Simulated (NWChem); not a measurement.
```tsv
	SMILES	formula	geometry optimised at
A	O[Si]S	SiH2SO, singlet	PBE0/def2-SVP
B	O[Si](F)(F)F	SiHOF3	PBE0/def2-SVP
C	[SiH3]N[SiH3]	Si2NH7	PBE0/def2-SVP
D	N[SiH](N)Cl	SiN2H5Cl	PBE0/def2-SVP
```

### Question
Rank by solvation free energy in water, lowest first, as NWChem gives it at PBE0/def2-SVP with SMD on gas-phase geometries. Flexible species stand in one conformer each, which need not be the lowest.

### Answer
A (-5.2 kcal/mol), B (-4.3 kcal/mol), D (-3.3 kcal/mol), C (1.7 kcal/mol)
